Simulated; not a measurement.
cis-[FeF2(en)2]+ (C₄H₁₆F₂FeN₄⁺): single points at one geometry.

```yaml
crystal:
  periodic: [false, false, false]
  atoms:
    - {symbol: C, position_ang: [-1.922059, 1.748552, 1.201062]}
    - {symbol: C, position_ang: [-0.866185, 2.803848, 0.886426]}
    - {symbol: C, position_ang: [0.897765, -2.803614, -0.861497]}
    - {symbol: C, position_ang: [1.191734, -1.749279, -1.924280]}
    - {symbol: F, position_ang: [0.037610, -0.273452, 2.210792]}
    - {symbol: F, position_ang: [2.208732, 0.282402, 0.020021]}
    - {symbol: Fe, position_ang: [0.436990, 0.001207, 0.435054]}
    - {symbol: N, position_ang: [-1.739080, 0.598650, 0.279043]}
    - {symbol: N, position_ang: [0.461984, 2.175308, 0.967390]}
    - {symbol: N, position_ang: [0.985986, -2.169564, 0.463513]}
    - {symbol: N, position_ang: [0.261252, -0.607134, -1.735084]}
    - {symbol: H, position_ang: [-2.100714, 0.835774, -0.656871]}
    - {symbol: H, position_ang: [-2.294067, -0.204099, 0.609847]}
    - {symbol: H, position_ang: [-2.941440, 2.183322, 1.136388]}
    - {symbol: H, position_ang: [-1.771873, 1.358887, 2.226975]}
    - {symbol: H, position_ang: [-1.005548, 3.189121, -0.146016]}
    - {symbol: H, position_ang: [-0.978695, 3.672125, 1.570507]}
    - {symbol: H, position_ang: [0.757443, 2.053855, 1.947907]}
    - {symbol: H, position_ang: [1.200562, 2.706599, 0.488853]}
    - {symbol: H, position_ang: [1.968255, -2.036880, 0.748129]}
    - {symbol: H, position_ang: [0.520157, -2.702939, 1.208679]}
    - {symbol: H, position_ang: [1.588945, -3.665758, -0.977974]}
    - {symbol: H, position_ang: [-0.132292, -3.199192, -0.989207]}
    - {symbol: H, position_ang: [2.215552, -1.349713, -1.786321]}
    - {symbol: H, position_ang: [1.119882, -2.188069, -2.941461]}
    - {symbol: H, position_ang: [-0.677207, -0.855462, -2.082483]}
    - {symbol: H, position_ang: [0.576300, 0.195503, -2.299401]}
basis:
  gaussian: {orbitals: def2-TZVP, fitting: {mean_field: def2-universal-jkfit}, initial_orbitals: start.molden}
total_charge: 1
magnetization: {spin_polarized: true, initial_magnetization: 5}
hamiltonian: {xc: pbe0, dispersion: d4}
scf: {omitted_lower_state_checks: [starts]}
output: {orbitals: {seedname: orbitals}}
```

The file start.molden holds the orbitals of an earlier run on this structure, at another level or in another basis.

```sh
$ dft run in.yaml --threads 2 --pin off --events-out ev --progress --plain --max-ram 32768MiB --backend cuda --devices 0, --max-vram 18GiB
```

It prints (some lines left out):

```
Functional definition: PBE0
1314 factors; integrals over basis functions are off by at most 1.6e0 eV
mean field evaluation 1: about -50163.3666 eV, gradient 1.7e2 eV
mean field evaluation 2: about -50171.5403 eV, gradient 8.3e0 eV
mean field evaluation 4: about -50172.0054 eV, gradient 3.3e-2 eV
mean field evaluation 8: about -50172.0045 eV, gradient 2.1e-5 eV
mean field -50172.00452450 eV, -1843.7871584692 hartree, gradient 2.1e-5 eV, S^2 8.757154; 0 other end points of the search recorded, 0 dependent functions left out
reference -50172.00456745 eV, -1843.7871600478 hartree; 58, 53 occupied and 393, 398 virtual orbitals, 1314 factors
Total energy: -50172.62042113 eV, -1843.8097922531 hartree
Checks for a lower state left out: starts
```

Run time 9 s (2 threads of AMD EPYC 7R13 on a shared host and a share (18 GiB) of an NVIDIA H100 80GB HBM3), peak host memory 0.92 GiB.

As the first input, with `gaussian: {orbitals: def2-TZVP, initial_orbitals: start.molden}`, `hamiltonian: {xc: pbe}`, `correlation: {method: rpa}` and without the key `output` (abridged; 14 s):

```
Functional definition: PBE
mean field -50170.67681347 eV, -1843.7383659889 hartree, gradient 3.6e-6 eV, S^2 8.754597
15 core orbitals not correlated: weight in the atoms' cores, before any rotation towards them, 1.000 or more for the frozen orbitals, at most 0.000 for the correlated occupied ones
Total energy: -50172.20004004 eV, -1843.7943435329 hartree
Checks for a lower state left out: starts
```

As the first input, with `gaussian: {orbitals: def2-SVP, initial_orbitals: start.molden}`, `hamiltonian: {xc: pbe, dispersion: d4}` (abridged; 8 s):

```
Functional definition: PBE
mean field -50147.82109194 eV, -1842.8984337148 hartree, gradient 3.8e-5 eV, S^2 8.753456
Total energy: -50148.54129953 eV, -1842.9249008556 hartree
Checks for a lower state left out: starts
```

As the first input, with `hamiltonian: {xc: r2scan, dispersion: d4}` (abridged; 8 s):

```
Functional definition: r2SCAN
mean field -50187.31508062 eV, -1844.3498110287 hartree, gradient 1.5e-5 eV, S^2 8.756582
Total energy: -50187.51595291 eV, -1844.3571929494 hartree
Checks for a lower state left out: starts
```

Geometry: PBE-D4/def2-SVP.

Correlated methods freeze 15 core orbitals; core or outer-core shells of Fe are correlated, in sets that lack core-valence functions. Single mean-field runs in def2-TZVP are fitted with def2-universal-jkfit. Another isomer (sextet) lies 0.32 eV lower at PBE0-D4/def2-TZVP; other spin states weren't run for this one.
